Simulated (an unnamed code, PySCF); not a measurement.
Stretching the Se4–H5 bond in H3InSe (SMILES [SeH][InH2]) (multiplicity 1 held, fragments rigid). Energies count from the point at 1.472 Å.
Geometry at that point (charge 0, multiplicity 1):
```xyz
5

In     0.2234     0.0184    -0.9895
H     -1.0224    -0.5625    -2.0201
H      1.7808     0.6210    -1.3933
Se    -0.3715    -0.0433     1.4710
H      0.9264     0.5136     1.8845
```

```
level                                   energy at R = 4.709 Å (kJ/mol)  cost
--------------------------------------  ------------------------------  ----
R-HF/3-21G                                                       711.6     -
U-HF/LANL2DZ                                                     208.2     -
R-HF/def2-TZVPP                                                  713.4     -
U-HF/def2-TZVPP                                                  241.8     -
U-PBE/def2-TZVPP                                                 341.6     -
U-r2SCAN/def2-TZVPP                                              344.0     -
U-B3LYP/def2-TZVPP                                               343.1     -
R-wB97X-V/def2-TZVPP                                             659.1    ×3
U-wB97X-V/def2-TZVPP                                             347.9     -
R-MP2/def2-TZVPP                                                 431.0     -
R-SCS-MP2/def2-TZVPP                                             376.6     -
U-SCS-MP2/def2-TZVPP                                             344.0     -
R-CCSD/def2-TZVPP                                                398.3     -
U-CCSD/def2-TZVPP                                                339.8     -
R-CCSD(T)/def2-TZVPP                                             300.6    ×5
U-CCSD(T)/def2-TZVPP                                             344.1     -
CASSCF(4,3)/def2-TZVPP                                           298.9     -
SC-NEVPT2 on CASSCF(4,3)/def2-TZVPP                              330.6     -
FIC-MRCISD on CASSCF(4,3)/def2-TZVPP                             337.8     -
FIC-MRCISD+Q on CASSCF(4,3)/def2-TZVPP                           342.5     -
```

The rows run from 208.2 (U-HF/LANL2DZ) to 713.4 kJ/mol (R-HF/def2-TZVPP). In def2-TZVPP the value moves U-HF 241.8, U-CCSD 339.8, U-CCSD(T) 344.1, a shift of 102.3 from U-HF to U-CCSD(T). The 4 U-functionals in def2-TZVPP without D3 or D4 span 6.3, from U-PBE to U-wB97X-V. At this stretch restricted coupled cluster fails: R-CCSD ends too high (398.3) and R-CCSD(T) too low (300.6), against 344.1 from U-CCSD(T) and 342.5 from FIC-MRCISD+Q, so neither restricted value is the bond's true energy.

R- and RO- levels are restricted; in cc, def2 and unpolarised 6-31G sets they are followed outwards from rest. Unrestricted levels (U-) break spin symmetry where that is lower. Active spaces are followed from a long bond inwards. Curves can end on different states.

Correlated levels freeze the cores. Filled d and f shells under p-block atoms count as core. Rows in 3-21G, LANL2DZ carry no dispersion term and start afresh at each structure; the Pople sets are all-electron and without relativity. LANL2DZ brings its own core potentials from Na on.

Doubts at one or more of the structures used: a restricted determinant that unrestricted orbitals would lower (R-HF/3-21G, R-HF/def2-TZVPP, R-wB97X-V/def2-TZVPP, R-MP2/def2-TZVPP, R-SCS-MP2/def2-TZVPP, R-CCSD/def2-TZVPP, R-CCSD(T)/def2-TZVPP); a spin-contaminated determinant (U-HF/LANL2DZ, U-HF/def2-TZVPP, U-PBE/def2-TZVPP, U-r2SCAN/def2-TZVPP, U-B3LYP/def2-TZVPP, U-wB97X-V/def2-TZVPP, U-SCS-MP2/def2-TZVPP, U-CCSD/def2-TZVPP, U-CCSD(T)/def2-TZVPP); other coupled-cluster roots lie near (R-CCSD/def2-TZVPP, R-CCSD(T)/def2-TZVPP); T1 above 0.05 (R-CCSD/def2-TZVPP, R-CCSD(T)/def2-TZVPP); active orbitals that take no part (CASSCF(4,3)/def2-TZVPP, SC-NEVPT2 on CASSCF(4,3)/def2-TZVPP, FIC-MRCISD on CASSCF(4,3)/def2-TZVPP, FIC-MRCISD+Q on CASSCF(4,3)/def2-TZVPP).

Programs: unnamed code (Gaussian orbitals); PySCF for 3-21G rows, LANL2DZ rows. Values without a source in brackets are computed. In def2 rows elements past Kr take small-core potentials, without spin–orbit coupling.

Costs are rough ratios of core time to R-PBE/def2-TZVPP (about 4 s over the structures, on one shared machine); a dash marks a level with no comparable run of its own.

The unnamed code is a program for electronic structure.
